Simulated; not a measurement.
Reactions of `N[SiH](F)N[SiH](N)F`.

Gas-phase electronic energies from the program, PBE0-D4/def2-TZVP geometries. CCSD(T)/CBS adds triple-zeta CCSD(T) − MP2 to the extrapolated MP2 energy (def2 sets, frozen cores). This one scheme is used for every species. DFT in def2-TZVPP. B3LYP here is the variant with VWN-RPA as its local correlation; programs differ in this. For Br, Ge, Se outer-core shells are correlated without core-valence functions, which leaves a few kJ/mol of doubt a bond. Scalar relativity is left out up to krypton. One conformer a species, not always the lowest. Close contacts that the SMILES don't draw, and that count in the energies: Al···F 2.03 Å in `N[SiH](F)[CH2][AlH2]`.

```tsv
reaction	CCSD/CBS(def2) (kJ/mol)	B3LYP-D4 (kJ/mol)	B2PLYP (kJ/mol)	CCSD(T)/CBS(def2) (kJ/mol)
`N[Si@H](F)N[Si@H](N)F` + `N[SiH](N)O` → `N[Si@H](O)N[Si@@H](N)F` + `N[SiH](N)F`	-6	-7	-7	-7
`N[Si@H](F)N[Si@H](N)F` + `[CH3][AlH2]` → `N[SiH](F)[CH2][AlH2]` + `N[SiH](N)F`	38	43	39	35
`N[Si@H](F)N[Si@H](N)F` + `FC(F)(F)OBCl` → `N[Si@H](F)N[Si@@H](N)Cl` + `FBOC(F)(F)F`	-10	-10	-9	-8
`N[Si@H](F)N[Si@H](N)F` + `[NH2][GeH2][NH2]` → `[NH2][GeH2][NH][SiH](N)F` + `N[SiH](N)F`	-12	-10	-11	-12
`N[Si@H](F)N[Si@H](N)F` + `N[SiH](O)F` → `N[Si@@H](F)O[Si@@H](N)F` + `N[SiH](N)F`	-55	-52	-56	-52
`N[Si@H](F)N[Si@H](N)F` + NH₃ → `N[SiH](N)F` + `N[SiH](N)F`	6	11	4	9
`N[Si@H](F)N[Si@H](N)F` + `C[SeH]` → `N[SiH](F)[SeH]` + `CN[SiH](N)F`	52	54	53	52
`N[Si@H](F)N[Si@H](N)F` + `[NH2][GeH2][OH]` → `[NH2][GeH2][O][SiH](N)F` + `N[SiH](N)F`	-66	-65	-67	-65
`N[Si@H](F)N[Si@H](N)F` + CH₄ → `N[SiH2]F` + `CN[SiH](N)F`	169	171	166	171
`N[Si@H](F)N[Si@H](N)F` + `N[SiH](Cl)Br` → `N[SiH](F)Br` + `N[Si@H](F)N[Si@@H](N)Cl`	1	4	2	2
```

Largest T1 diagnostic: 0.013, for `FBOC(F)(F)F`.

Wall-clock times of runs on species here (4 to 15 atoms): PBE0-D4/def2-TZVPP single point (23 runs), 0.25 to 19 s each on 2 to 4 threads, plus one NVIDIA H100 GPU for 5 of the runs; PBE0-D4/def2-TZVP vibrational analysis (15 runs), 1.7 s to 2.7 min each on 2 to 4 threads. They ran on various AMD EPYC, Arm Neoverse and Intel Xeon processors (where recorded). Some hosts and some GPUs were shared with other jobs. The program was a development build.
